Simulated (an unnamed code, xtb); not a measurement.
Isomer energy: GFN2-xTB against PBE0 for 8 period-3 main-group species (kcal/mol; each level at its own relaxed geometries; xtb for GFN2-xTB; the unnamed code for the rest; where no basis is named, def2-TZVP; DFT functionals carry a dispersion term only where D3 is named).

| species | quantity | GFN2-xTB |
|---|---|---|
| silole (SMILES C1=C[SiH2]C=C1), singlet | C1=CC[SiH]=C1 (Cs) above C1=C[SiH2]C=C1 (C2v) | 12.0 |
| Cl2H2OSi2, singlet | Cl[Si]1(Cl)O[SiH2]1 (Cs) above Cl[Si@@H]1O[Si@@H]1Cl (Cs) | 3.6 |
| Al2H2O2, singlet | [O][Al][O][AlH2] (C2v) above [O]1[AlH][O][AlH]1 (D2h) | 6.5 |
| SiH(Me)3 (SMILES C[SiH](C)C), singlet | CC(C)[SiH3] (Cs) above C[SiH](C)C (C3v) | -8.7 |
| FH3O2Si2, singlet | O=[SiH]O[SiH2]F (C1) above F[SiH]1O[SiH2]O1 (Cs) | -8.1 |
| SiH2(Me)2 (SMILES C[SiH2]C), singlet | CC[SiH3] (Cs) above C[SiH2]C (C2v) | -3.3 |
| H7NSi3 (SMILES N1[SiH2][SiH2][SiH2]1), singlet | bonds 1 H–N, 6 H–Si, 2 N–Si, 1 Si–Si (Cs) above N1[SiH2][SiH2][SiH2]1 (C2v) | 12.1 |
| H4Si4, singlet | [SiH]1=[SiH][SiH]=[SiH]1 (D2d) above [SiH3][Si]1=[Si]=[SiH]1 (Cs) | 26.6 |

Question: Predict the sign and size of the difference between GFN2-xTB and PBE0 for these rows.

Answer: Over these rows GFN2-xTB lies above PBE0 in 2 and below it in 6. Mean signed difference -17.43 kcal/mol (median -15.63), mean absolute 23.81 kcal/mol. Range: -48.6 (FH3O2Si2, singlet) to +23.2 (H4Si4, singlet); nearest: Cl2H2OSi2, singlet.

```json
[
 {"species": "FH3O2Si2, singlet", "quantity": "O=[SiH]O[SiH2]F (C1) above F[SiH]1O[SiH2]O1 (Cs)", "GFN2-xTB": "-8.1", "PBE0": "40.5", "GFN2-xTB − PBE0": "-48.6"},
 {"species": "Al2H2O2, singlet", "quantity": "[O][Al][O][AlH2] (C2v) above [O]1[AlH][O][AlH]1 (D2h)", "GFN2-xTB": "6.5", "PBE0": "54.1", "GFN2-xTB − PBE0": "-47.6"},
 {"species": "SiH(Me)3 (SMILES C[SiH](C)C), singlet", "quantity": "CC(C)[SiH3] (Cs) above C[SiH](C)C (C3v)", "GFN2-xTB": "-8.7", "PBE0": "23.8", "GFN2-xTB − PBE0": "-32.5"},
 {"species": "SiH2(Me)2 (SMILES C[SiH2]C), singlet", "quantity": "CC[SiH3] (Cs) above C[SiH2]C (C2v)", "GFN2-xTB": "-3.3", "PBE0": "12.6", "GFN2-xTB − PBE0": "-15.9"},
 {"species": "H7NSi3 (SMILES N1[SiH2][SiH2][SiH2]1), singlet", "quantity": "bonds 1 H–N, 6 H–Si, 2 N–Si, 1 Si–Si (Cs) above N1[SiH2][SiH2][SiH2]1 (C2v)", "GFN2-xTB": "12.1", "PBE0": "27.4", "GFN2-xTB − PBE0": "-15.3"},
 {"species": "silole (SMILES C1=C[SiH2]C=C1), singlet", "quantity": "C1=CC[SiH]=C1 (Cs) above C1=C[SiH2]C=C1 (C2v)", "GFN2-xTB": "12.0", "PBE0": "17.1", "GFN2-xTB − PBE0": "-5.1"},
 {"species": "Cl2H2OSi2, singlet", "quantity": "Cl[Si]1(Cl)O[SiH2]1 (Cs) above Cl[Si@@H]1O[Si@@H]1Cl (Cs)", "GFN2-xTB": "3.6", "PBE0": "1.3", "GFN2-xTB − PBE0": "+2.3"},
 {"species": "H4Si4, singlet", "quantity": "[SiH]1=[SiH][SiH]=[SiH]1 (D2d) above [SiH3][Si]1=[Si]=[SiH]1 (Cs)", "GFN2-xTB": "26.6", "PBE0": "3.4", "GFN2-xTB − PBE0": "+23.2"}
]
```

Energies are electronic, between relaxed structures, without zero-point terms. PBE0 is itself an approximate functional, so these are differences between two approximations. How the rows were picked: each rests on the lowest structure that PBE0 found for a species, and only if it has the bonds drawn (isomer and cluster sets apart). 80 such values of this class stand on points that pass the checks (modes over 15 cm⁻¹, clear bonding, no singlet with degenerate open orbitals and, where defined, T1 under 0.022 for singlets or 0.03 for open shells and <S²> within 0.1 of the pure value); species with a large T1 in CCSD(T) are not taken. For 9 of them GFN2-xTB reaches like points (same bonds, angles within 12°, torsions within 30°, angle sums at three-coordinate atoms within 8°) that pass too; the other 71 are left out, so the spread may be understated. These 8, one a species, are a random draw from those not tabulated elsewhere. Differences are taken before rounding.
